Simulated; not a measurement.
Species: the berkelium ion Bk3+. Configuration: [Rn] 5f8.

Method: scalar-relativistic Kohn-Sham, r2SCAN, spin-polarised, spherical densities, finite nucleus; open shells are filled with parallel spins first (spin-orbit coupling, left out, can overturn this in heavy ions); meta-GGA in the generalised Kohn-Sham scheme; Fermi nuclear charge, rms radius 5.82 fm (estimated from 0.836 A^(1/3) + 0.57 fm); computed with a radial shooting solver on a logarithmic mesh with Libxc functionals.

Energy parts (eV):
total: -872141.07
kinetic: 1048949.06
electron-nucleus: -2226483.81
Hartree: 319529.17
exchange-correlation: -14135.49

Orbitals (lengths in bohr, moments of r in powers of bohr):
\begin{tabular}{lrrr}
orbital & occ. & eigenvalue (eV) & <r> \\ \hline
1s down & 1 & -132230.6 & 0.01260 \\
1s up & 1 & -132230.6 & 0.01260 \\
2s down & 1 & -25300.50 & 0.05283 \\
2s up & 1 & -25300.49 & 0.05283 \\
2p up & 3 & -20617.02 & 0.04999 \\
2p down & 3 & -20617.01 & 0.04999 \\
3s up & 1 & -6533.453 & 0.1364 \\
3s down & 1 & -6532.346 & 0.1364 \\
3p up & 3 & -5245.428 & 0.1419 \\
3p down & 3 & -5244.258 & 0.1419 \\
3d up & 5 & -4213.191 & 0.1295 \\
3d down & 5 & -4212.300 & 0.1295 \\
4s up & 1 & -1745.237 & 0.2937 \\
4s down & 1 & -1744.733 & 0.2938 \\
4p up & 3 & -1324.004 & 0.3184 \\
4p down & 3 & -1323.696 & 0.3184 \\
4d up & 5 & -929.1134 & 0.3296 \\
4d down & 5 & -928.7175 & 0.3296 \\
4f up & 7 & -523.0789 & 0.3215 \\
4f down & 7 & -522.1823 & 0.3215 \\
5s up & 1 & -420.3032 & 0.6041 \\
5s down & 1 & -417.2462 & 0.6019 \\
5p up & 3 & -287.9360 & 0.6816 \\
5p down & 3 & -283.6734 & 0.6788 \\
5d up & 5 & -155.0256 & 0.7895 \\
5d down & 5 & -149.8761 & 0.7871 \\
6s up & 1 & -85.0572 & 1.312 \\
6s down & 1 & -81.0530 & 1.334 \\
6p up & 3 & -52.3540 & 1.606 \\
6p down & 3 & -49.7391 & 1.641 \\
5f up & 7 & -33.5557 & 1.143 \\
5f down & 1 & -28.6561 & 1.181 \\
\end{tabular}

The highest occupied level is 5f down at -28.656 eV. For comparison, the ionisation energy in NIST's Atomic Spectra Database is 36.0 eV (semi-empirical). In exact Kohn-Sham theory the highest level is minus the ionisation energy, but local and semilocal functionals leave it too shallow, through self-interaction and a potential that decays too fast; potentials with the right tail come closer. Spin moment in Bohr magnetons: 6. The electron density at the nucleus is 1.054e+07 e/bohr^3 (large components only). The spin density at the nucleus is -9.1 e/bohr^3 (1s 0.1, 2s -1.9, 3s -37.3, 4s 48.1, 5s -146.4, 6s 128.3). The density falls to 0.001 e/bohr^3 at r = 3.38 bohr.

Timing: the run behind this took 0.4 s of wall time on one thread (processor not recorded).
